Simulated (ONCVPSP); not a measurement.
**Building the ONCV potential for Si (LDA (Perdew-Zunger), scalar-relativistic).**

Si, optimised norm-conserving Vanderbilt (ONCV), made with ONCVPSP 4.0.1 (LDA (Perdew-Zunger), scalar-relativistic). Core [Ne], reference 3s2 3p2. Waves: 3s: rc 1.75 bohr, ncon 3, nbas 6, qcut 4.6 1/bohr, 1 projector; 3p: rc 2.10 bohr, ncon 4, nbas 7, qcut 4.4 1/bohr, 2 projectors, debl 2.4 Ha; d scattering state at 0.1 Ha: rc 2.05 bohr, ncon 4, nbas 7, qcut 4.2 1/bohr, 2 projectors, debl 3.4 Ha. Local part: polynomial inside 1.15 bohr (lpopt 5, dvloc0 6 Ha). Core correction: none.

What the tests gave:

```json
{
  "Cutoffs needed": "8.0 Ha and 10 Ha (the cutoffs (Ha) at which the residual kinetic energy of the hardest occupied pseudo-wave falls to 1 and 0.1 mHa per electron) The cutoffs count occupied waves only; projector 2 of the d channel, the hardest unoccupied one, needs 50 Ha at the loose tolerance.",
  "Ghost test": "no bound ghost flagged; no localised positive-energy state flagged",
  "Largest excitation error": "+235 meV (all-electron minus pseudo) for 3s1 3p0, out of 4 test configurations"
}
```

Generation and tests took about 2.3 s on one core of a shared server CPU.
